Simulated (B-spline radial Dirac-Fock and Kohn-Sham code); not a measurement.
# X-ray form factors of francium in several charge states

These are calculated numbers from a radial atomic solver; the model is Dirac-Fock densities.

Configurations: Fr⁴⁹⁺ [Kr] 4d2; Fr⁵⁰⁺ [Kr] 4d1; Fr⁵²⁺ [Ar] 3d10 4s2 4p5; Fr⁵⁴⁺ [Ar] 3d10 4s2 4p3; Fr⁵⁵⁺ [Ar] 3d10 4s2 4p2. The first column is f₀ of Fr⁴⁹⁺, the others are differences from it.

| s (Å⁻¹) | Fr⁴⁹⁺ | Δ Fr⁵⁰⁺ | Δ Fr⁵²⁺ | Δ Fr⁵⁴⁺ | Δ Fr⁵⁵⁺ |
| --- | --- | --- | --- | --- | --- |
| 0 | 38.000 | -1.000 | -3.000 | -5.000 | -6.000 |
| 0.1 | 37.872 | -0.990 | -2.971 | -4.952 | -5.943 |
| 0.2 | 37.493 | -0.961 | -2.884 | -4.810 | -5.774 |
| 0.3 | 36.876 | -0.913 | -2.745 | -4.582 | -5.502 |
| 0.4 | 36.042 | -0.850 | -2.559 | -4.277 | -5.140 |
| 0.5 | 35.019 | -0.775 | -2.336 | -3.910 | -4.703 |
| 0.7 | 32.541 | -0.600 | -1.818 | -3.056 | -3.683 |
| 0.9 | 29.727 | -0.418 | -1.275 | -2.156 | -2.607 |
| 1.1 | 26.848 | -0.254 | -0.783 | -1.333 | -1.619 |
| 1.4 | 22.859 | -0.077 | -0.240 | -0.416 | -0.513 |
